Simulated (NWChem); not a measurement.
|  | SMILES | formula | geometry optimised at |
|---|---|---|---|
| A | [SiH3]Cl | SiH3Cl | PBE0/def2-SVP |
| B | ClC(F)Cl | CHCl2F | PBE0/def2-SVP |
| C | C(Cl)(Cl)C | C2H4Cl2 | PBE0/def2-SVP |
| D | O=S(=O)=O | SO3 | PBE0/def2-SVP |

Problem. Rank by dipole moment, lowest first, as NWChem gives it at B3LYP/6-31G*.

Solution. D (0.00 D), B (1.34 D), A (1.69 D), C (2.18 D)
